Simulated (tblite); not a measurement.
A geometry optimisation, step by step.

Compound: C6H5BrN2.
Atom-mapped SMILES: `[N:1]#[C:2][C@@H:3]1[C@H:4]([Br:5])[CH2:6][C@H:7]1[C:8]#[N:9]` (hydrogens: H10 on C3; H11 on C4; H12, H13 on C6; H14 on C7)

Computed with GFN2-xTB (tblite), gas phase: L-BFGS steps from a force-field or distance-geometry start until the largest atomic force falls under 0.01 eV/Å. 6 of its 119 geometries are shown.

Step 0: E = -685.7974 eV, largest atomic force 2.491 eV/Å
```
atom  x, y, z in Å  |  force x, y, z in eV/Å
N1      0.956    2.626    1.422   -0.456  -1.014  -0.441
C2      0.592    1.570    1.143    0.428   0.646   1.325
C3      0.184    0.216    0.827    0.147   2.074   0.305
C4      1.174   -0.591    0.022    0.185  -2.013   1.455
Br5     2.201    0.554   -1.105    1.003  -0.160  -0.278
C6     -0.048   -1.149   -0.701    0.634  -0.017  -1.103
C7     -0.648    0.243   -0.464   -1.598  -0.953   0.620
C8     -2.068    0.289   -0.269   -1.331   0.430  -0.337
N9     -3.213    0.319   -0.129    1.334  -0.115  -0.039
H10    -0.283   -0.354    1.640    0.163   0.391  -0.072
H11     1.745   -1.340    0.619    0.301   0.674  -0.633
H12    -0.542   -1.958   -0.143    0.167   0.349  -0.362
H13     0.161   -1.393   -1.735   -0.341  -0.435  -0.280
H14    -0.212    0.968   -1.147   -0.636   0.143  -0.160
```

Step 24: E = -686.3799 eV, largest atomic force 0.187 eV/Å
```
atom  x, y, z in Å  |  force x, y, z in eV/Å
N1      0.991    2.685    1.514    0.082   0.106  -0.022
C2      0.654    1.648    1.178   -0.109  -0.080  -0.068
C3      0.198    0.345    0.781    0.152  -0.083   0.018
C4      1.159   -0.630    0.071    0.053  -0.062  -0.061
Br5     2.514    0.273   -1.029    0.002  -0.010   0.088
C6     -0.018   -1.110   -0.783    0.098  -0.052  -0.004
C7     -0.735    0.215   -0.456    0.067  -0.012   0.035
C8     -2.146    0.205   -0.225   -0.186   0.017   0.015
N9     -3.275    0.205   -0.044    0.044  -0.055   0.039
H10    -0.216   -0.156    1.665   -0.136   0.060  -0.052
H11     1.681   -1.358    0.688    0.045   0.026   0.003
H12    -0.491   -1.985   -0.338   -0.110   0.065   0.003
H13     0.178   -1.308   -1.833    0.021   0.019  -0.050
H14    -0.494    0.971   -1.210   -0.024   0.062   0.055
```

Step 47: E = -686.4275 eV, largest atomic force 0.073 eV/Å
```
atom  x, y, z in Å  |  force x, y, z in eV/Å
N1      1.149    2.732    1.237   -0.034  -0.045  -0.046
C2      0.722    1.693    1.030    0.001   0.035   0.035
C3      0.184    0.386    0.769   -0.021   0.012   0.006
C4      1.104   -0.672    0.127    0.015  -0.010  -0.013
Br5     2.732    0.061   -0.679    0.007   0.002  -0.058
C6      0.007   -1.008   -0.886   -0.032   0.008  -0.011
C7     -0.773    0.254   -0.453   -0.019   0.001   0.020
C8     -2.156    0.054   -0.116    0.057   0.003   0.032
N9     -3.238   -0.139    0.197    0.010   0.005  -0.029
H10    -0.276    0.006    1.687   -0.014   0.003   0.030
H11     1.434   -1.479    0.777    0.010  -0.029   0.065
H12    -0.517   -1.927   -0.624   -0.007  -0.026  -0.033
H13     0.302   -1.047   -1.932    0.016   0.024   0.009
H14    -0.674    1.085   -1.155    0.010   0.017  -0.008
```

Step 71: E = -686.4333 eV, largest atomic force 0.045 eV/Å
```
atom  x, y, z in Å  |  force x, y, z in eV/Å
N1      1.196    2.779    0.947    0.028   0.025   0.003
C2      0.766    1.723    0.892   -0.014  -0.042   0.005
C3      0.187    0.411    0.785   -0.006   0.000  -0.010
C4      1.050   -0.717    0.177    0.020  -0.001  -0.001
Br5     2.841   -0.192   -0.422    0.000   0.002  -0.002
C6      0.034   -0.911   -0.953   -0.011   0.007   0.006
C7     -0.806    0.267   -0.408   -0.016   0.003   0.004
C8     -2.145   -0.070   -0.016    0.032   0.005  -0.003
N9     -3.195   -0.369    0.323   -0.019  -0.005   0.005
H10    -0.245    0.135    1.752   -0.008   0.008  -0.015
H11     1.197   -1.573    0.834   -0.005   0.009  -0.003
H12    -0.481   -1.870   -0.914    0.005  -0.015  -0.004
H13     0.422   -0.757   -1.957    0.006   0.010   0.019
H14    -0.821    1.144   -1.060   -0.009  -0.005  -0.005
```

Step 94: E = -686.4415 eV, largest atomic force 0.201 eV/Å
```
atom  x, y, z in Å  |  force x, y, z in eV/Å
N1      1.371    2.749    0.610   -0.107  -0.170   0.006
C2      0.844    1.738    0.695    0.079   0.119  -0.010
C3      0.167    0.471    0.773    0.027   0.035   0.008
C4      0.948   -0.748    0.234    0.002  -0.045  -0.020
Br5     2.878   -0.524   -0.045   -0.076  -0.014   0.013
C6      0.082   -0.763   -1.031    0.012  -0.047  -0.043
C7     -0.866    0.271   -0.378   -0.029  -0.009  -0.020
C8     -2.106   -0.273    0.109   -0.055  -0.013   0.000
N9     -3.077   -0.704    0.532    0.112   0.017  -0.062
H10    -0.235    0.342    1.785    0.033   0.015  -0.048
H11     0.835   -1.631    0.866    0.006   0.077  -0.074
H12    -0.363   -1.729   -1.282    0.060   0.141   0.031
H13     0.594   -0.360   -1.911   -0.090  -0.069   0.163
H14    -1.072    1.161   -0.980    0.026  -0.035   0.054
```

Step 118: E = -686.4467 eV, largest atomic force 0.010 eV/Å
```
atom  x, y, z in Å  |  force x, y, z in eV/Å
N1      1.397    2.738    0.504    0.003   0.008   0.000
C2      0.866    1.737    0.644    0.002  -0.009   0.004
C3      0.172    0.485    0.781    0.000  -0.002  -0.004
C4      0.922   -0.754    0.247    0.002   0.006  -0.006
Br5     2.861   -0.614    0.029   -0.001   0.000   0.004
C6      0.087   -0.721   -1.034   -0.006  -0.003   0.004
C7     -0.876    0.281   -0.356    0.001   0.002  -0.003
C8     -2.088   -0.322    0.123   -0.004   0.007   0.000
N9     -3.036   -0.819    0.524   -0.002  -0.007   0.001
H10    -0.208    0.394    1.802    0.001   0.001  -0.001
H11     0.747   -1.637    0.861    0.003  -0.004   0.007
H12    -0.347   -1.671   -1.341    0.000  -0.005  -0.003
H13     0.615   -0.274   -1.873    0.002   0.002  -0.004
H14    -1.113    1.177   -0.934   -0.002   0.003   0.001
```

Problem. Summarise the path.

Solution. The energy falls by 62.65 kJ/mol from step 0 to step 118; nine tenths of that is first reached at step 25. It rises by more than 0.2 meV at steps 6, 73, 76, 79, 82, 85, 88 and 91. The largest force goes from 2.491 to 0.010 eV/Å. Among the bonds C4–Br5 changes most, from 1.907 to 1.956 Å; the atoms move by 0.964 Å rms after alignment.

Problem. Follow the three bonds and two angles with the largest change from start to end.

Solution. 
| step | E above end (kJ/mol) | largest force (eV/Å) | C4–Br5 (Å) | C3–C4 (Å) | C4–H11 (Å) | Br5–C4–H11 (°) | C8–C7–H14 (°) |
| --- | --- | --- | --- | --- | --- | --- | --- |
| 0 | 62.65 | 2.491 | 1.907 | 1.510 | 1.115 | 116.4 | 117.4 |
| 5 | 21.93 | 2.105 | 1.989 | 1.531 | 1.095 | 108.4 | 111.6 |
| 10 | 13.36 | 0.489 | 1.954 | 1.549 | 1.085 | 106.0 | 109.6 |
| 15 | 9.21 | 0.220 | 1.979 | 1.540 | 1.089 | 105.0 | 107.8 |
| 21 | 7.27 | 0.206 | 1.960 | 1.541 | 1.088 | 107.2 | 108.2 |
| 26 | 5.40 | 0.487 | 1.964 | 1.545 | 1.087 | 106.5 | 110.4 |
| 31 | 3.75 | 0.268 | 1.965 | 1.542 | 1.089 | 106.0 | 111.6 |
| 36 | 2.90 | 0.203 | 1.960 | 1.542 | 1.088 | 106.5 | 110.5 |
| 41 | 2.44 | 0.120 | 1.965 | 1.544 | 1.089 | 106.5 | 111.0 |
| 46 | 1.93 | 0.078 | 1.959 | 1.543 | 1.088 | 105.9 | 110.2 |
| 51 | 1.63 | 0.044 | 1.961 | 1.545 | 1.089 | 105.9 | 110.6 |
| 56 | 1.49 | 0.033 | 1.963 | 1.544 | 1.089 | 106.2 | 109.6 |
| 62 | 1.41 | 0.043 | 1.962 | 1.544 | 1.089 | 105.9 | 109.9 |
| 67 | 1.34 | 0.082 | 1.964 | 1.546 | 1.090 | 105.9 | 109.7 |
| 72 | 1.28 | 0.044 | 1.961 | 1.545 | 1.089 | 105.8 | 109.8 |
| 77 | 1.23 | 0.050 | 1.960 | 1.545 | 1.089 | 105.8 | 109.7 |
| 82 | 1.43 | 0.350 | 1.972 | 1.546 | 1.096 | 105.7 | 109.4 |
| 87 | 0.86 | 0.072 | 1.962 | 1.545 | 1.090 | 105.8 | 109.5 |
| 92 | 0.56 | 0.054 | 1.961 | 1.545 | 1.090 | 105.9 | 109.4 |
| 97 | 0.25 | 0.179 | 1.957 | 1.544 | 1.091 | 106.0 | 109.7 |
| 103 | 0.12 | 0.047 | 1.957 | 1.544 | 1.089 | 106.4 | 109.6 |
| 108 | 0.04 | 0.026 | 1.957 | 1.543 | 1.089 | 106.3 | 109.7 |
| 113 | 0.01 | 0.022 | 1.956 | 1.544 | 1.090 | 106.1 | 109.6 |
| 118 | 0.00 | 0.010 | 1.956 | 1.544 | 1.089 | 106.3 | 109.7 |

What follows is the cost of the whole relaxation. On one thread, Arm Neoverse V2 (aarch64), no GPU, shared host with 192 logical CPUs at a one-minute load of 82, this took 0.74 s of wall time.
